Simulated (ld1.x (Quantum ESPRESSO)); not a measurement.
## What the settings do to the TM potential of Np (Z = 93)

Base potential:

| Item | Value |
| --- | --- |
| Element | neptunium (Np) |
| Generator | ld1.x (Quantum ESPRESSO) 7.5 |
| Type | norm-conserving Troullier–Martins (Kleinman–Bylander form) |
| Functional | PBE |
| Relativity | scalar-relativistic |
| Frozen core | [Xe] 4f14 5d10 |
| Valence charge | 15 |
| Reference configuration | 5f4 6s2 6p6 6d1 7s2 7p0 |
| Partial waves | 6s (bound): rc 2.25 bohr; 6d (bound): rc 2.50 bohr; 5f (bound): rc 1.15 bohr; 6p (bound): rc 2.20 bohr |
| Local potential | the p channel |
| Core correction | a·sin(br)/r model core inside 1.10 bohr |

Occupied shells without a wave of their own: 7s. They enter only through the test configuration that unscreens the potential, and ld1.x also counts them in the model core charge.

Cutoffs, loose and tight: the cutoffs (Ry, on a coarse ladder) from which the occupation-weighted sum of valence levels, in a spherical-Bessel basis at the reference potential, stays within 10 and 1 mRy of its value at 400 Ry. They do not see the model core or the augmentation charge, which bear on the density cutoff. Test errors are all-electron minus pseudo excitation energies from the reference, over the configurations 5f4 6s2 6p6 6d1 7s1 7p0; 5f4 6s2 6p6 6d1 7s0 7p0; 5f4 6s2 6p6 6d0 7s0 7p0; 5f4 6s2 6p6 6d1 7s1.5 7p0; 5f4 6s2 6p6 6d2 7s1 7p0; 5f3 6s2 6p6 6d2 7s2 7p0; 5f3 6s2 6p6 6d0 7s0 7p0. A dash means not determined; rows that change the core or the reference have their own tests. The largest error is taken over the tests solved by every variant that gives reliable tests at all: 5f3 6s2 6p6 6d0 7s0 7p0; 5f4 6s2 6p6 6d1 7s0 7p0; 5f4 6s2 6p6 6d1 7s1 7p0; 5f4 6s2 6p6 6d2 7s1 7p0.

With those shells counted twice in exchange and correlation these files are broken, and their errors move erratically; no question is asked of them.

```csv
change,outcome,"cutoff, loose","cutoff, tight",bound ghosts,largest test error (meV)
base,"generated, misses its reference levels by 0.72 eV",140 Ry,160 Ry,none,-5375
"all radii but the core radius scaled by about 0.77 (s 1.74, p 1.70, d 1.92, f 0.88 bohr)",generated,260 Ry,300 Ry,none,-1548
wave 6d (bound): rc 2.50 bohr becomes 6d (bound): rc 1.92 bohr,"generated, misses its reference levels by 0.72 eV",140 Ry,160 Ry,none,-5382
wave 5f (bound): rc 1.15 bohr becomes 5f (bound): rc 1.62 bohr,"generated, misses its reference levels by 0.72 eV",100 Ry,110 Ry,none,-5360
wave 6p (bound): rc 2.20 bohr becomes 6p (bound): rc 2.12 bohr,"generated, misses its reference levels by 0.57 eV",140 Ry,160 Ry,none,-4469
functional LDA (PZ),"generated, misses its reference levels by 0.75 eV",140 Ry,160 Ry,none,-5676
"core [Xe] 4f14 5d10 6s2, valence charge 13; reference 5f4 6p6 6d1 7s1.5 7p0; waves now 6p (bound): rc 1.95 bohr; 6d (bound): rc 3.65 bohr; 5f (bound): rc 1.55 bohr; 7s (bound): rc 2.85 bohr; local potential the s channel; core correction a·sin(br)/r model core, default radius (core density twice the valence density)",generated,100 Ry,120 Ry,none,-497
wave 6s (bound): rc 2.25 bohr becomes 6s (bound): rc 2.42 bohr,"generated, misses its reference levels by 0.86 eV",140 Ry,160 Ry,none,-6231
core correction a·sin(br)/r model core inside 0.86 bohr,"generated, misses its reference levels by 0.72 eV",140 Ry,160 Ry,none,-5380
```

Timing: 9 timed runs behind this needed 2.4 to 3.4 s of wall time each (median 2.5 s), on one thread (processor not recorded).
